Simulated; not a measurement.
The numbers below are computed, except where a source is named.
Species: Np+. Configuration: [Rn] 5f5 6d1 (not the ground configuration).

Code: a radial shooting solver on a logarithmic mesh with Libxc functionals. Model: Dirac Kohn-Sham, PBE, spin-unpolarised, spherical densities, finite nucleus; open shells fill j = l - 1/2 first; Fermi nuclear charge, rms radius 5.7436 fm.

Energy parts (Ry):
part                        energy
total                  -57719.6526
kinetic                 70992.9169
electron-nucleus      -149227.0830
Hartree                 21490.9970
exchange-correlation     -976.4836

Orbitals (lengths in bohr, moments of r in powers of bohr; r(90%) holds 90 % of the orbital's charge):
| orbital | occ. | eigenvalue (Ry) | r(90%) |
|---|---|---|---|
| 1s1/2 | 2 | -8726.908 | 0.0249 |
| 2s1/2 | 2 | -1636.754 | 0.0881 |
| 2p1/2 | 2 | -1580.603 | 0.0762 |
| 2p3/2 | 4 | -1283.767 | 0.0899 |
| 3s1/2 | 2 | -414.6977 | 0.214 |
| 3p1/2 | 2 | -388.7555 | 0.206 |
| 3p3/2 | 4 | -320.1708 | 0.232 |
| 3d3/2 | 4 | -278.5913 | 0.207 |
| 3d5/2 | 6 | -264.7537 | 0.214 |
| 4s1/2 | 2 | -106.4034 | 0.451 |
| 4p1/2 | 2 | -94.59659 | 0.453 |
| 4p3/2 | 4 | -76.61967 | 0.504 |
| 4d3/2 | 4 | -57.69002 | 0.512 |
| 4d5/2 | 6 | -54.39326 | 0.527 |
| 4f5/2 | 6 | -29.50464 | 0.534 |
| 4f7/2 | 8 | -28.63755 | 0.542 |
| 5s1/2 | 2 | -23.80422 | 0.923 |
| 5p1/2 | 2 | -19.17316 | 0.967 |
| 5p3/2 | 4 | -14.87124 | 1.08 |
| 5d3/2 | 4 | -8.06358 | 1.24 |
| 5d5/2 | 6 | -7.42573 | 1.28 |
| 6s1/2 | 2 | -3.77681 | 2.08 |
| 6p1/2 | 2 | -2.45940 | 2.37 |
| 6p3/2 | 4 | -1.79512 | 2.76 |
| 6d3/2 | 1 | -0.46687 | 4.92 |
| 5f5/2 | 5 | -0.46570 | 2.53 |
| 6d5/2 | 0 | -0.43222 | 5.22 |
| 5f7/2 | 0 | -0.40253 | 2.69 |

The highest occupied level is 5f5/2 at -6.336 eV. The electron density at the nucleus is 6.755e+06 e/bohr^3.

Timing: the calculation behind this took 0.23 s of wall time on one thread (processor not recorded).
